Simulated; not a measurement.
The rutherfordium ion Rf3+, 101 electrons, occupied as [Rn] 5f14 7s1.

Method: Dirac Kohn-Sham, OLYP, spin-unpolarised, spherical densities, point nucleus; computed with a radial shooting solver on a logarithmic mesh with Libxc functionals.

Energy parts (Ry):
total: -77578.1294
kinetic: 104104.6006
electron-nucleus: -208572.1694
Hartree: 28125.6356
exchange-correlation: -1236.1962

Orbitals (lengths in bohr, moments of r in powers of bohr):
\begin{tabular}{lrrrrr}
orbital & occ. & eigenvalue (Ry) & <r> & <1/r> & small-component weight \\ \hline
1s1/2 & 2 & -11598.00 & 0.01119 & 158.3 & 1.72e-01 \\
2s1/2 & 2 & -2277.844 & 0.04609 & 41.24 & 4.17e-02 \\
2p1/2 & 2 & -2202.629 & 0.03660 & 40.97 & 4.18e-02 \\
2p3/2 & 4 & -1672.828 & 0.04863 & 26.31 & 3.32e-02 \\
3s1/2 & 2 & -598.1827 & 0.1211 & 14.67 & 1.45e-02 \\
3p1/2 & 2 & -564.4920 & 0.1129 & 14.52 & 1.45e-02 \\
3p3/2 & 4 & -438.4921 & 0.1344 & 10.61 & 1.19e-02 \\
3d3/2 & 4 & -388.8306 & 0.1150 & 10.52 & 1.18e-02 \\
3d5/2 & 6 & -365.4788 & 0.1211 & 9.850 & 1.12e-02 \\
4s1/2 & 2 & -164.5346 & 0.2606 & 6.271 & 5.52e-03 \\
4p1/2 & 2 & -148.9301 & 0.2573 & 6.139 & 5.41e-03 \\
4p3/2 & 4 & -114.0963 & 0.2976 & 4.803 & 4.42e-03 \\
4d3/2 & 4 & -90.50007 & 0.2902 & 4.635 & 4.20e-03 \\
4d5/2 & 6 & -84.48762 & 0.3014 & 4.398 & 3.98e-03 \\
4f5/2 & 6 & -53.37159 & 0.2824 & 4.171 & 3.64e-03 \\
4f7/2 & 8 & -51.66121 & 0.2877 & 4.083 & 3.55e-03 \\
5s1/2 & 2 & -40.57456 & 0.5245 & 2.864 & 1.98e-03 \\
5p1/2 & 2 & -34.01279 & 0.5385 & 2.743 & 1.87e-03 \\
5p3/2 & 4 & -24.66001 & 0.6221 & 2.224 & 1.48e-03 \\
5d3/2 & 4 & -15.32213 & 0.6727 & 2.008 & 1.25e-03 \\
5d5/2 & 6 & -13.96063 & 0.7004 & 1.910 & 1.16e-03 \\
6s1/2 & 2 & -7.77960 & 1.136 & 1.201 & 4.99e-04 \\
6p1/2 & 2 & -5.73598 & 1.247 & 1.079 & 4.11e-04 \\
6p3/2 & 4 & -4.17341 & 1.496 & 0.8638 & 2.83e-04 \\
5f5/2 & 6 & -3.49357 & 0.9189 & 1.436 & 6.99e-04 \\
5f7/2 & 8 & -3.27125 & 0.9461 & 1.394 & 6.65e-04 \\
7s1/2 & 1 & -2.02740 & 2.732 & 0.4668 & 8.94e-05 \\
\end{tabular}

The highest occupied level is 7s1/2 at -27.584 eV. For comparison, the ionisation energy in NIST's Atomic Spectra Database is 31.87 eV (theoretical). In exact Kohn-Sham theory the highest level is minus the ionisation energy, but local and semilocal functionals leave it too shallow, through self-interaction and a potential that decays too fast; potentials with the right tail come closer. Summed over all electrons, <r^2> = 51.13 bohr^2, which gives a Langevin (diamagnetic) susceptibility term of -40.5 x 10^-6 cm^3/mol.

Beside tabulated values, note that spin-unpolarised runs miss the spin-polarisation part of the exchange energy of open shells.

Cost: the calculation behind this needed 0.24 s of wall time on one thread (processor not recorded).
